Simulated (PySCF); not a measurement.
C₂H₈BClOSi (SMILES CB(C)O[SiH2]Cl), singlet, geometry from GFN2-xTB.

The PySCF input:
```python
from pyscf import gto, scf, dft, solvent

mol = gto.Mole()
mol.atom = '''
    Si    1.197998    0.096333   -0.619249
    Cl    2.140281   -0.017754    1.147637
    O    -0.344816   -0.233446   -0.344235
    B    -1.663277   -0.062436   -0.271944
    C    -2.560940   -1.250753    0.282059
    C    -2.320471    1.307776   -0.740937
    H     1.396158    1.441676   -1.152538
    H     1.650824   -0.961257   -1.512714
    H    -2.790242   -1.074224    1.332120
    H    -3.513787   -1.326014   -0.235075
    H    -2.060243   -2.213549    0.223336
    H    -1.606643    2.127550   -0.757939
    H    -2.707651    1.198357   -1.753078
    H    -3.161788    1.598233   -0.117585
'''
mol.basis = '6-31g'
mol.charge = 0
mol.spin = 0
mol.verbose = 4
mol.build()

mf = dft.RKS(mol)
mf.xc = 'm062x'
mf = mf.PCM()
mf.with_solvent.method = 'C-PCM'
mf.with_solvent.eps = 35.688
mf.kernel()
```

Estimate the HOMO energy that PySCF with M062X/6-31G, C-PCM(acetonitrile) returns for this input.

-8.93 eV

What nuclear repulsion energy does M062X/6-31G, C-PCM(acetonitrile) give?

344.2668 Eh

What is the computed HOMO-LUMO gap (M062X/6-31G, C-PCM(acetonitrile))?

10.06 eV

What Mulliken (on the basis functions themselves) charges in atom order does M062X/6-31G, C-PCM(acetonitrile) give?

Si1 0.96, Cl2 -0.32, O3 -0.83, B4 0.77, C5 -0.67, C6 -0.69, H7 -0.09, H8 -0.08, H9 0.17, H10 0.16, H11 0.15, H12 0.15, H13 0.17, H14 0.16

Estimate the total energy that M062X/6-31G, C-PCM(acetonitrile) returns for this input.

-930.6539 Eh

Roughly what does it cost on one core?

roughly 100 core-seconds.
